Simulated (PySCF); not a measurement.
Job file and geometry (Å, from GFN2-xTB) of an NMR shielding run on SMILES [C@H]1(O[SiH2]F)C(=C)[C@H]1OCC, C6H11FO2Si, PySCF, GIAO PBE0/pcSseg-1 NMR shielding, non-relativistic, gas phase; density fitting, a coarse starting grid and PySCF grid level 2 are the driver's defaults:

```
$ OMP_NUM_THREADS=1 python probes_run.py task.json out

{"job": {"kind": "nmr", "xc": "PBE0", "basis": "pcSseg-1"}, "charge": 0, "multiplicity": 1}
C      0.192788     2.243515     1.004028
C      0.616015     1.006316     1.056901
C      0.345107    -0.445771     1.126653
O     -0.137815    -1.132653     0.017868
C     -1.542068    -1.261920    -0.097868
C     -2.282928     0.056333    -0.278987
C      1.759324     0.083417     0.950842
O      2.394353    -0.089212    -0.247935
Si     1.762920    -0.575140    -1.658075
F      3.041527    -0.269650    -2.585821
H     -0.851552     2.503082     1.084450
H      0.884702     3.062501     0.885953
H      0.066403    -0.886865     2.083901
H     -1.674878    -1.895578    -0.977486
H     -1.930006    -1.792142     0.784162
H     -1.824377     0.633701    -1.077147
H     -3.319177    -0.144664    -0.536596
H     -2.258069     0.639081     0.637556
H      2.450126    -0.007436     1.784199
H      1.570092    -2.007427    -1.768143
H      0.728592     0.297455    -2.188926
```

Task: What does the program print?

Result: 
```
coarse grid: 18224 points
cycle   1  E = -774.0799452024  dE =  1.586e+00  |g| = 9.246e-01  |ddm| = 4.220e+00
cycle   2  E = -773.9249511067  dE =  1.550e-01  |g| = 1.345e+00  |ddm| = 1.794e+00
cycle   3  E = -774.2280523525  dE = -3.031e-01  |g| = 1.117e-01  |ddm| = 1.163e+00
cycle   4  E = -774.2301477796  dE = -2.095e-03  |g| = 5.224e-02  |ddm| = 1.371e-01
cycle   5  E = -774.2307085892  dE = -5.608e-04  |g| = 1.355e-02  |ddm| = 5.468e-02
cycle   6  E = -774.2307372301  dE = -2.864e-05  |g| = 4.481e-03  |ddm| = 1.184e-02
cycle   7  E = -774.2307413661  dE = -4.136e-06  |g| = 9.946e-04  |ddm| = 4.341e-03
final grid: 172288 points
cycle   8  E = -774.3164819893  dE = -4.432e-05  |g| = 1.370e-02  |ddm| = 3.760e-02
cycle   9  E = -774.3164421692  dE =  3.982e-05  |g| = 2.034e-02  |ddm| = 2.310e-02
cycle  10  E = -774.3165164838  dE = -7.431e-05  |g| = 1.637e-03  |ddm| = 1.527e-02
cycle  11  E = -774.3165170852  dE = -6.014e-07  |g| = 1.646e-04  |ddm| = 1.813e-03
cycle  12  E = -774.3165170900  dE = -4.736e-09  |g| = 8.355e-05  |ddm| = 2.244e-04
cycle  13  E = -774.3165170911  dE = -1.183e-09  |g| = 3.141e-05  |ddm| = 8.723e-05
cycle  14  E = -774.3165170913  dE = -1.965e-10  |g| = 9.064e-06  |ddm| = 3.312e-05
converged SCF energy = -774.3165170913

GIAO shielding tensors (ppm)
atom      isotropic    diamagn.    paramagn.     s11        s22        s33       span
  0 C       65.428     256.629    -191.202    -38.146     63.241    171.188    209.334
  1 C       42.224     267.128    -224.904    -52.384    -14.866    193.922    246.306
  2 C      131.534     245.131    -113.597     95.226    104.103    195.272    100.046
  3 O      272.702     400.894    -128.192    239.923    262.312    315.872     75.949
  4 C      118.203     243.344    -125.141     80.543    106.289    167.777     87.234
  5 C      169.321     251.379     -82.058    156.103    171.123    180.737     24.634
  6 C      135.396     249.715    -114.319     93.481    112.364    200.343    106.862
  7 O      299.405     392.694     -93.289    272.843    311.128    314.244     41.401
  8 Si     391.450     876.749    -485.299    380.864    394.895    398.592     17.728
  9 F      332.137     465.882    -133.745    258.731    355.000    382.680    123.949
 10 H       25.554      32.540      -6.986     23.073     24.138     29.452      6.380
 11 H       25.233      29.375      -4.143     22.903     23.519     29.277      6.374
 12 H       28.386      31.408      -3.022     23.822     26.062     35.274     11.452
 13 H       27.529      30.247      -2.719     21.995     27.296     33.295     11.300
 14 H       27.727      29.745      -2.018     22.323     27.647     33.210     10.887
 15 H       30.386      32.932      -2.546     26.760     29.595     34.804      8.043
 16 H       30.727      28.857       1.870     26.568     27.647     37.966     11.398
 17 H       30.063      33.147      -3.085     26.299     29.782     34.107      7.808
 18 H       27.609      31.478      -3.868     21.663     25.879     35.286     13.623
 19 H       26.836      30.121      -3.285     21.820     26.972     31.716      9.896
 20 H       27.063      31.903      -4.840     22.256     27.915     31.019      8.762
```

Task: Turn these shieldings into chemical shifts. References, each an isolated molecule treated in the same way: 13C (186.93 ppm) and 29Si (349.16 ppm) and 1H (31.72 ppm) vs TMS; H2O for 17O (336.08 ppm); CFCl3 for 19F (170.95 ppm).

Result: Averaging equivalent atoms: C 1: 144.7; C 0: 121.5; C 4: 68.7; C 2: 55.4; C 6: 51.5; C 5: 17.6; O 3: 63.4; O 7: 36.7; Si 8: -42.3; F 9: -161.2; H 11: 6.48; H 10: 6.16; H 19: 4.88; H 20: 4.65; H 13: 4.19; H 18: 4.11; H 14: 3.99; H 12: 3.33; H 15/16/17: 1.33 ppm. Unscaled 19F shifts against computed CFCl3 carry errors that often reach 10 to 50 ppm. Experimental scales use liquid or dissolved standards, which lie at an offset from isolated H2O (liquid H2O: subtract about 36 ppm).

Size and cost of the density-fitted run: 232 basis functions, 87 s wall time on 1 thread of an Arm Neoverse N1, shared host; peak memory 1.1 GiB.
